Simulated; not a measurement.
Values are calculated unless marked as measured or tabulated.
The mean radii <r> (bohr) of the occupied orbitals of an atom or ion are listed with their occupations. Code: a radial shooting solver on a logarithmic mesh with Libxc functionals. Model: scalar-relativistic Kohn-Sham, r2SCAN, spin-unpolarised, spherical densities, finite nucleus; meta-GGA in the generalised Kohn-Sham scheme; Fermi nuclear charge, rms radius of each element as measured or else 0.836 A^(1/3) + 0.57 fm.

orbital  occ.      <r>
1s          2  0.01220
2s          2  0.05114
2p          6  0.04873
3s          2   0.1321
3p          6   0.1381
3d         10   0.1263
4s          2   0.2840
4p          6   0.3089
4d         10   0.3195
4f         14   0.3101
5s          2   0.5799
5p          6   0.6561
5d         10   0.7586
6s          2    1.283
6p          6    1.615
5f         11    1.139

Name the element and its charge.

Answer. Z = 99, einsteinium, charge +2: Es2+ in [Rn] 5f11. The 1s radius gives Z: for a bare nucleus <r> = (2 gamma + 1)/(2Z) with gamma = sqrt(1 - (Z/c)^2), 0.01203 bohr for Z = 99, and screening makes it slightly larger (0.01220 here). The occupations add up to 97, and the charge is Z minus that.

The run behind this took 0.24 s (wall time) on one thread (processor not recorded).
